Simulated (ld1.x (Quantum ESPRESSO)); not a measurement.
## Configuration tests for Co (Z = 27) (PAW)

ld1.x (Quantum ESPRESSO) 7.5 input, shortened:

```
&input
   title='Co', zed=27., rel=1, dft='PW91', iswitch=3,
   config='[Ar] 3d7 4s1 4p0'
 /
 &inputp
   pseudotype=3, lpaw=.true., tm=.true., lloc=-1, rcloc=1.50,
   nlcc=.true., new_core_ps=.true., rcore=0.95,
   which_augfun='PSQ', rmatch_augfun=1.00
 /
6
3S  1  0   2.00   0.00  1.10  1.50  0.0
4S  2  0   1.00   0.00  1.10  1.50  0.0
3P  2  1   6.00   0.00  1.10  1.20  0.0
4P  3  1   0.00   0.00  1.10  1.20  0.0
3D  3  2   7.00   0.00  1.20  1.55  0.0
3D  3  2   0.00  -0.95  1.20  1.55  0.0
 &test
   configts(1)='3s2 3p6 3d7 4s1 4p0'
 /
```

Energies are relative to the spin-unpolarised reference configuration 3s2 3p6 3d7 4s1 4p0; without spin polarisation the order of configurations can differ from experiment.

Its overlap operator is not positive definite in a basis up to 400 Ry (lowest eigenvalue s -7.99), so the file is unfit for use: the generalised eigenproblem breaks down once the basis is large enough, and its test numbers describe a broken file.

| valence configuration | charge | ΔE all-electron (eV) | error AE − PS (meV) |
| --- | --- | --- | --- |
| 3s2 3p6 3d7 4s2 4p0 | 0 | -9.095 | +0.1 |
| 3s2 3p6 3d7 4s0 4p0 | +2 | 16.840 | -29 |
| 3s2 3p6 3d6 4s0 4p0 | +3 | 52.817 | -63 |
| 3s2 3p5 3d7 4s2 4p0 | +1 | 64.488 | +858 |
| 3s2 3p6 3d5 4s0 4p0 | +4 | 108.292 | -135 |
| 3s2 3p6 3d7 4s1 4p1 | 0 | -4.720 | +4.4 |
| 3s2 3p6 3d7 4s1.5 4p0 | +0.5 | -5.461 | +0.3 |

ld1.x printed “convergence not achieved” for 1 of the counted tests; its residual had stalled under 1e-8, short of the target of 1e-14.

The ghost test of this file was not conclusive.

The calculation behind this took 3.8 s of wall time on one thread (processor not recorded).
